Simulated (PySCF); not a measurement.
# Functional dependence of a UV spectrum

Species: C3H8N2Si.
Z-matrix (Å and degrees, PBE0-D3(BJ)/def2-SVP geometry), rows numbered from 1:
```
C 
N   1  1.4350
C   2  1.2702  1  119.27
Si  3  1.8892  2  119.26  1   177.50
C   4  1.9034  3  108.58  2   -97.51
N   5  1.2728  4  126.98  3  -119.60
H   1  1.1022  2  109.15  3   122.46
H   1  1.1022  2  109.12  3  -121.99
H   1  1.1084  2  113.99  3     0.19
H   3  1.1158  2  120.73  1     0.41
H   4  1.4980  3  110.73  2   145.80
H   4  1.4906  3  109.32  2    23.29
H   5  1.1083  4  116.77  3    59.45
H   6  1.0285  5  110.68  4    -0.86
```

Linear-response calculations in the def2-SVPD basis (PySCF; singlets by full response, triplets Tamm–Dancoff, core orbitals frozen in the response; HF means time-dependent Hartree–Fock). 'Strongest' is the level of largest summed f among the singlets computed (10 roots, of which the last may lack a degenerate partner); it can jump between rows when another state enters that window. S1 is the lowest singlet of each run and needn't be the same state throughout; f(S1) is that of one state. The structure is a single PBE0-D3(BJ)/def2-SVP conformer in the gas phase; no vibrational or solvent corrections.

```json
{"functional": "LDA", "kind": "LDA", "S1 (eV)": "3.40", "f(S1)": "0.032", "strongest (eV)": "5.59", "T1 (eV)": "2.90", "HOMO (eV)": "-5.80", "gap (eV)": "3.09", "ionisation energy, ΔSCF (eV)": "8.51"}
{"functional": "PBE", "kind": "GGA", "S1 (eV)": "3.53", "f(S1)": "0.032", "strongest (eV)": "5.93", "T1 (eV)": "2.95", "HOMO (eV)": "-5.73", "gap (eV)": "3.24", "ionisation energy, ΔSCF (eV)": "8.41"}
{"functional": "B3LYP", "kind": "global hybrid, 20% exact exchange", "S1 (eV)": "4.02", "f(S1)": "0.012", "strongest (eV)": "6.48", "T1 (eV)": "3.28", "HOMO (eV)": "-6.91", "gap (eV)": "5.23", "ionisation energy, ΔSCF (eV)": "8.90"}
{"functional": "PBE0", "kind": "global hybrid, 25% exact exchange", "S1 (eV)": "4.07", "f(S1)": "0.010", "strongest (eV)": "6.67", "T1 (eV)": "3.25", "HOMO (eV)": "-7.12", "gap (eV)": "5.66", "ionisation energy, ΔSCF (eV)": "8.93"}
{"functional": "BHandHLYP", "kind": "global hybrid, 50% exact exchange", "S1 (eV)": "4.34", "f(S1)": "0.004", "strongest (eV)": "6.95", "T1 (eV)": "3.51", "HOMO (eV)": "-8.47", "gap (eV)": "8.15", "ionisation energy, ΔSCF (eV)": "9.80"}
{"functional": "CAM-B3LYP", "kind": "range-separated hybrid", "S1 (eV)": "4.20", "f(S1)": "0.005", "strongest (eV)": "7.40", "T1 (eV)": "3.40", "HOMO (eV)": "-8.51", "gap (eV)": "8.23", "ionisation energy, ΔSCF (eV)": "9.30"}
{"functional": "wB97X-D", "kind": "range-separated hybrid", "S1 (eV)": "4.21", "f(S1)": "0.005", "strongest (eV)": "7.50", "T1 (eV)": "3.45", "HOMO (eV)": "-9.00", "gap (eV)": "9.36", "ionisation energy, ΔSCF (eV)": "9.27"}
{"functional": "HF", "kind": "Hartree–Fock", "S1 (eV)": "4.71", "f(S1)": "0.003", "strongest (eV)": "7.44", "T1 (eV)": "3.74", "HOMO (eV)": "-10.58", "gap (eV)": "12.91", "ionisation energy, ΔSCF (eV)": "not settled"}
```

What does LC-wPBE (range-separated hybrid) give?

S1 (eV) 4.29, f(S1) 0.003, strongest (eV) 7.30, T1 (eV) 3.42, HOMO (eV) -9.82, gap (eV) 10.70, ionisation energy, ΔSCF (eV) 9.63. S1 runs from 3.40 eV (LDA) to 4.71 eV (HF), a spread of 1.30 eV, while the orbital gap spreads over 9.8 eV. Along PBE (0%), B3LYP (20%), PBE0 (25%), BHandHLYP (50%), HF (100%) S1 rises with the share of exact exchange. −ε(HOMO) comes closest to its own ΔSCF ionisation energy with LC-wPBE (+0.19 eV) and misses most with LDA (-2.71 eV). 'Not settled' means that the ion's SCF failed to converge or may have ended in another state than the lowest.

Cost: 9 timed runs behind this (inputs of 14 atoms) needed 29 s to 2.2 min of wall time each (median 93 s), on one thread of Arm Neoverse V2. For example: TDDFT HF/def2-SVPD, 29 s; TDDFT wB97X-D/def2-SVPD, 88 s; TDDFT PBE0/def2-SVPD, 92 s; TDDFT B3LYP/def2-SVPD, 97 s; TDDFT PBE/def2-SVPD, 98 s; TDDFT LC-wPBE/def2-SVPD, 2.2 min. Each time covers all that its run computed. The hosts were shared, so the times are rough.
